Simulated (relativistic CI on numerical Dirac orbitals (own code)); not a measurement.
# No³⁴⁺: sensitivity of the levels to the model

Base calculation: Dirac-Coulomb-Breit CI, orbitals from a KLI potential per configuration, model QED (radiative potential, 1s self-energy scaled to tabulated hydrogen-like ionisation energies), unscaled Slater integrals.

CI space (outside the closed core [Kr] 4d10 4f14): 5s²5p⁶, 5s²5p⁵5d, 5s²5p⁵5f, 5s5p⁶5d, 5s²5p⁵5g, 5s5p⁶5f, 5s²5p⁵6s, 5s5p⁶5g, 5p⁶5d², 5p⁵5d³, 5p⁵5d²5f, 5p⁵5d²5g, 5p⁵5d²6s. Double excitations out of closed p, d and f shells are left out; levels of such configurations are missing from the list, as are those of other unlisted configurations, and high levels can miss mixing partners.

Variants: (1) configuration mixing switched off. Shifts of the energy above 5s²5p⁶ ¹S0, in cm⁻¹, for the lowest level and the first level of each name with at least 55 % of one term (blank where a level changes its place among those of its configuration and J or its character, or is not in the variant):

```tsv
Level	Base	Δ(1)
5s²5p⁶ ¹S0	0	0
5s²5p⁵5d ³P°0	1034415	-169
5s²5p⁵5d ³P°1	1066589	-172
5s²5p⁵5d ³F°3	1081296	+1361
5s²5p⁵5d ³F°4	1246113	+2281
5s²5p⁵5d ³D°3	1294477	+10
5s²5p⁵5d ³F°2	2158362	+2836
5s²5p⁵5f ³D1	2603456	+24752
5s²5p⁵5f ³D2	2638234	+16197
5s²5p⁵5f ³G4	2657697	+1092
5s²5p⁵5f ³F3	2672791	+2053
5s²5p⁵5f ³G5	2688864	+1500
5s²5p⁵5f ³F4	2729752	+220
5s²5p⁵5f ¹D2	2752916	+3103
```

At this charge energies of transitions that change n are usually good to better than 1 %, and those within a shell (Δn = 0) to a few per cent.

Ionisation energy from the two ground configurations alone: base 1218 eV. The NIST ASD value (theoretical) is 1220 eV.

LS names give the leading component of a level, which can be under half, so a name can repeat, a term be missing and a line seem to break the LS rules.

Run times: two timed runs behind this took 2.3 s of wall time each, on one thread of AMD EPYC 7R43 (Zen 3). The hosts were shared with other jobs.
